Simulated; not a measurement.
Frontier orbitals of C₄H₂F₄, SMILES `C=C(F)C(F)=C(F)F`.

The species carries charge 0 and has multiplicity 1. Geometry: relaxed with PBE0-D4/def2-TZVP. It is one conformer, not always the lowest. Basis def2-TZVPP.

| functional | HOMO (eV) | LUMO (eV) |
| --- | --- | --- |
| BHLYP | -8.18 | -0.14 |

Give HOMO and LUMO (eV) with LDA (SPW92), PBE, revPBE, BLYP, r2SCAN, B97M-V, PBE0, B3LYP, r2SCANh, r2SCAN0, HSE06 (plane-wave form), CAM-B3LYP, LC-ωPBE, ωB97X-V, ωB97M-V, HF. (Best estimate.)

Computed: 
```
             functional   HOMO   LUMO
            LDA (SPW92)  -6.15  -2.25
                    PBE  -5.90  -1.96
                 revPBE  -5.81  -1.85
                   BLYP  -5.79  -1.87
                 r2SCAN  -6.12  -1.83
                 B97M-V  -6.14  -1.73
                   PBE0  -7.10  -1.12
                  B3LYP  -6.91  -1.37
                r2SCANh  -6.56  -1.52
                r2SCAN0  -7.24  -1.04
HSE06 (plane-wave form)  -6.70  -1.49
              CAM-B3LYP  -8.42  -0.07
                LC-ωPBE  -9.68   1.07
                ωB97X-V  -9.30   1.06
                ωB97M-V  -9.21   0.99
                     HF  -9.66   2.62
```

B3LYP here is the variant with VWN-RPA as its local correlation; programs differ in this. LC-ωPBE has ω = 0.4 bohr⁻¹. Positive LUMOs are unbound and depend on the basis.

Wall times of runs on this molecule (10 atoms): LC-wPBE/def2-TZVPP single point, 1.9 s; PBE0-D4/def2-TZVPP single point, 2.3 s; wB97X-V/def2-TZVPP single point, 5.5 s; wB97M-V/def2-TZVPP single point, 8.5 s; PBE0-D4/def2-TZVP relaxation, 20 s; PBE0-D4/def2-TZVP vibrational analysis, 2.2 min. They ran on 8 threads of Arm Neoverse V1. The hosts were shared, and the program was a development build.
